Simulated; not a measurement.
Species: Mn+. Configuration: [Ar] 3d5 4s1. All-electron calculation, scalar-relativistic Kohn-Sham, AM05, spin-polarised, spherical densities, finite nucleus; open shells are filled with parallel spins first; Fermi nuclear charge, rms radius 3.7057 fm. Program: a radial shooting solver on a logarithmic mesh with Libxc functionals.

Local quantities along the radius. ELF = 1/(1 + alpha^2) is the electron localisation function; alpha = (tau - tau_W)/tau_unif compares the Pauli kinetic energy density with that of the uniform gas (summed over spins); -r V(r) is the screened charge that the Kohn-Sham potential of spin up presents (atomic units). tau is taken from the large components.

r (bohr),ELF,alpha,-r V(r)
0.004584,1.000,0.01739,24.59
0.005252,1.000,0.01808,24.53
0.006017,1.000,0.01895,24.46
0.006893,1.000,0.02004,24.39
0.007897,1.000,0.02140,24.30
0.009048,0.999,0.02309,24.19
0.01045,0.999,0.02538,24.07
0.01197,0.999,0.02814,23.93
0.01372,0.999,0.03171,23.78
0.01571,0.999,0.03638,23.60
0.018,0.998,0.04260,23.40
0.02063,0.997,0.05107,23.18
0.02363,0.996,0.06284,22.93
0.02707,0.994,0.07963,22.65
0.03127,0.989,0.1060,22.32
0.03582,0.980,0.1441,21.97
0.04104,0.960,0.2031,21.58
0.04702,0.919,0.2964,21.15
0.05387,0.835,0.4449,20.68
0.06172,0.688,0.6740,20.17
0.07071,0.502,0.9958,19.61
0.08101,0.351,1.358,19.00
0.09355,0.279,1.608,18.32
0.1072,0.294,1.550,17.64
0.1228,0.388,1.256,16.91
0.1407,0.539,0.9242,16.15
0.1612,0.686,0.6764,15.34
0.1847,0.782,0.5280,14.50
0.2116,0.826,0.4592,13.64
0.2424,0.824,0.4617,12.77
0.2799,0.754,0.5716,11.82
0.3207,0.567,0.8736,10.92
0.3674,0.307,1.502,10.01
0.421,0.174,2.180,9.108
0.4823,0.199,2.008,8.262
0.5525,0.385,1.264,7.406
0.633,0.629,0.7674,6.556
0.7253,0.761,0.5596,5.738
0.8376,0.800,0.4994,4.934
0.9596,0.783,0.5271,4.258
1.099,0.718,0.6265,3.676
1.26,0.603,0.8120,3.189
1.443,0.455,1.094,2.792
1.653,0.331,1.421,2.475
1.894,0.272,1.634,2.232
2.17,0.279,1.609,2.051
2.506,0.337,1.401,1.905
2.871,0.414,1.189,1.784
3.29,0.478,1.045,1.665
3.769,0.505,0.9903,1.547
4.318,0.484,1.033,1.442
4.947,0.409,1.201,1.356
5.668,0.287,1.574,1.286
6.493,0.153,2.357,1.229
7.499,0.052,4.250,1.179
8.592,0.013,8.801,1.140

On this mesh the ELF has minima near r = 0.094, 0.42, 1.9 bohr, which separate the shells, and maxima near 0.21 (0.83), 0.84 (0.80), 3.8 (0.50).

Cost: the run behind this took 0.21 s on one thread (processor not recorded).
